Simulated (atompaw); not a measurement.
**PBEsol PAW (atompaw) dataset for Md, scalar-relativistic all-electron reference.**

| Item | Value |
| --- | --- |
| Element | Md (Z = 101) |
| Generator | atompaw 4.2.0.5 |
| Type | PAW |
| Functional | PBEsol |
| Relativity | scalar-relativistic |
| Frozen core | [Xe] 4f14 5d10 |
| Valence charge | 23 |
| Reference configuration | 5f13 6s2 6p6 6d0 7s1.5 7p0 (charge +0.5) |
| Partial waves | 6s (bound): rc 2.05 bohr; 7s (bound): rc 2.45 bohr; 6p (bound): rc 2.45 bohr; 7p (bound, empty): rc 2.45 bohr; 6d (bound, empty): rc 2.45 bohr; 6d channel at 0.1 Ry: rc 2.35 bohr; 5f (bound): rc 2.45 bohr; 5f channel at 0.9 Ry: rc 2.45 bohr |
| Local potential | ultrasoft scheme with l = 4 at 0 Ry, radius 2.35 bohr |
| Core correction | smooth core density matched at 1.90 bohr |
| Augmentation charge | gaussian compensation charge, radius 1.85 bohr; PAW radius 2.45 bohr; waves and projectors: custom rrkj vanderbiltortho |

Problem. Is a potential produced?

Solution. No. atompaw 4.2.0.5 stopped with "atompaw: The overlap operator has at least one negative eigenvalue!": the overlap operator built from these waves and projectors is not positive definite.

Cost: the atompaw run behind this lasted 13 s of wall time on one thread (processor not recorded).
